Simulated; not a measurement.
A set of 12 reactions (carbene extrusion), with CCSD(T)/CBS values in kJ/mol:

```
                                                       reaction     ΔE
                     `C[SiH2]P` → `[CH2]` (triplet) + `[SiH3]P`  477.8
                     `CC(Cl)C=N` → `[CH2]` (triplet) + `N=CCCl`  448.8
                 `CO[SiH2]CF` → `CO[SiH2]F` + `[CH2]` (triplet)  207.7
                                        `NBCF` → `BN` + `[CH]F`  405.4
`[CH3][Al]([CH3])[TeH]` → `[CH2]` (triplet) + `[CH3][AlH][TeH]`  482.7
       `C[CH2][Sn][NH2]` → `[CH2]` (triplet) + `[CH3][Sn][NH2]`  422.2
            `CN[CH2][GeH3]` → `[CH2]` (triplet) + `C[NH][GeH3]`  390.4
                         `ClCC(Cl)(Cl)Cl` → `Cl[C]Cl` + `ClCCl`  298.5
             `[CH3][GeH2][F]` → `[CH2]` (triplet) + `[F][GeH3]`  478.6
                       `CNB(C)O` → `[CH2]` (triplet) + `CB(N)O`  394.5
                            `CO[SiH2]CF` → `CO[SiH3]` + `[CH]F`  384.0
                         `CC(N)=O` → `NC=O` + `[CH2]` (triplet)  459.5
```

Computed with an electronic-structure code on PBE0-D4/def2-TZVP structures; ΔE is electronic, products minus reactants. CCSD(T)/CBS adds triple-zeta CCSD(T) − MP2 to the extrapolated MP2 energy (def2 sets, frozen cores). This one scheme is used for every species. DFT in def2-TZVPP. B3LYP here is the variant with VWN-RPA as its local correlation; programs differ in this. Triplets are unrestricted, without spin–orbit coupling. def2 core potentials past Kr. For Ge, Sn, Te outer-core shells are correlated without core-valence functions, which leaves a few kJ/mol of doubt a bond. Scalar relativity is left out up to krypton. One conformer a species, not always the lowest.

Problem. Give the mean, mean absolute and largest difference (level minus CCSD(T)/CBS, kJ/mol) for: PBE-D4, PBE0-D4, B3LYP-D4, ωB97M-V, B2PLYP, PBE, r2SCAN, PBE0, MP2/def2-TZVPP, SCS-MP2/def2-TZVPP, CCSD(T)/def2-TZVPP, HF/def2-QZVPP, MP2/def2-QZVPP, SCS-MP2/def2-QZVPP. (Estimate.)

Solution. The program gave:
```csv
level,mean,mean absolute,largest
PBE-D4,7.8,10.1,27.5
PBE0-D4,3.7,7.7,25.6
B3LYP-D4,-6.5,7.6,-17.1
ωB97M-V,1.9,2.6,11.5
B2PLYP,-9.5,9.5,-19.1
PBE,0.7,7.9,-29.6
r2SCAN,-15.0,22.0,-27.2
PBE0,-2.5,10.0,21.0
MP2/def2-TZVPP,6.2,7.5,31.5
SCS-MP2/def2-TZVPP,1.5,2.1,11.9
CCSD(T)/def2-TZVPP,-10.5,10.5,-13.5
HF/def2-QZVPP,-125.1,125.1,-156.3
MP2/def2-QZVPP,12.1,12.5,35.0
SCS-MP2/def2-QZVPP,8.2,8.2,14.7
```

The largest T1 diagnostic in the set is 0.020, for `Cl[C]Cl` (customary mark 0.02).

CCSD(T)/CBS is a level of theory with its own doubt, and the functionals carry their triple-zeta basis error, so these figures describe this set and don't rank the functionals.

Wall-clock times of runs on species here (3 to 13 atoms): PBE-D4/def2-TZVPP single point (26 runs), 0.35 to 3.6 s each on 2 to 4 threads; B3LYP-D4/def2-TZVPP single point (26 runs), 0.4 to 8 s each on 2 to 4 threads; wB97M-V/def2-TZVPP single point (26 runs), 0.9 to 19 s each on 2 to 4 threads; CCSD(T)/def2-QZVPP single point (7 runs), 5.5 to 39 s each on 2 to 4 threads, plus one NVIDIA H100 GPU for 2 of the runs; PBE0-D4/def2-TZVP relaxation (26 runs), 1.9 to 58 s each on 2 to 4 threads; PBE0-D4/def2-TZVP vibrational analysis (22 runs), 1.9 s to 3.3 min each on 2 to 4 threads. They ran on various AMD EPYC, Arm Neoverse and Intel Xeon processors (where recorded). Some hosts and some GPUs were shared, and the program was a development build.
